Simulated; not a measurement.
The dubnium ion Db2+, configuration [Rn] 5f14 6d2 7s1. Method: scalar-relativistic Kohn-Sham, r2SCAN, spin-polarised, spherical densities, finite nucleus; open shells are filled with parallel spins first (spin-orbit coupling, left out, can overturn this in heavy ions); meta-GGA in the generalised Kohn-Sham scheme; Fermi nuclear charge, rms radius 5.96 fm (estimated from 0.836 A^(1/3) + 0.57 fm); hard spherical wall at 20 bohr; computed with a radial shooting solver on a logarithmic mesh with Libxc functionals.

Normalised radial functions P(r) = r R(r), r in bohr:

r           5f up  6d down
0.001049   0.0000   0.0000
0.001221   0.0000   0.0000
0.001433   0.0000   0.0000
0.001668   0.0000   0.0001
0.001957   0.0000   0.0001
0.002278   0.0000   0.0001
0.002674   0.0000   0.0002
0.003113   0.0000   0.0003
0.003653   0.0000   0.0005
0.004252   0.0000   0.0007
0.00499    0.0000   0.0011
0.005809   0.0000   0.0016
0.006817   0.0001   0.0024
0.007937   0.0002   0.0035
0.009314   0.0003   0.0051
0.01084    0.0005   0.0074
0.01272    0.0008   0.0109
0.01481    0.0014   0.0155
0.01738    0.0024   0.0223
0.02024    0.0041   0.0310
0.02375    0.0069   0.0432
0.02765    0.0114   0.0580
0.03244    0.0189   0.0772
0.03777    0.0301   0.0986
0.04432    0.0482   0.1231
0.0516     0.0737   0.1458
0.06055    0.1125   0.1647
0.07049    0.1633   0.1725
0.08272    0.2335   0.1629
0.0963     0.3156   0.1311
0.113      0.4138   0.0705
0.1316     0.5081  -0.0094
0.1544     0.5908  -0.1047
0.1797     0.6315  -0.1856
0.2109     0.6083  -0.2332
0.2455     0.5026  -0.2200
0.2882     0.2941  -0.1345
0.3355     0.0147   0.0031
0.3937    -0.3307   0.1703
0.4583    -0.6580   0.3010
0.5378    -0.9418   0.3576
0.6261    -1.1088   0.3066
0.7347    -1.1572   0.1470
0.8553    -1.0947  -0.0721
1.004     -0.9484  -0.3230
1.169     -0.7705  -0.5342
1.371     -0.5775  -0.6912
1.596     -0.4116  -0.7615
1.873     -0.2687  -0.7536
2.181     -0.1669  -0.6850
2.559     -0.0932  -0.5720
2.979     -0.0490  -0.4478
3.496     -0.0222  -0.3169
4.07      -0.0092  -0.2077
4.777     -0.0030  -0.1190
5.561     -0.0009  -0.0620
6.526     -0.0002  -0.0268
7.597     0.0000  -0.0103
8.915     0.0000  -0.0030

5f up: eigenvalue -41.620 eV, 1 radial node at r = 0.338 bohr, <r> = 0.899 bohr, 90 % of the charge inside 1.40 bohr. 6d down (empty): eigenvalue -16.713 eV, 3 radial nodes at r = 0.129, 0.334, 0.816 bohr, <r> = 2.12 bohr, 90 % of the charge inside 3.22 bohr.

Cost: the calculation behind this took 0.35 s of wall time on one thread (processor not recorded).
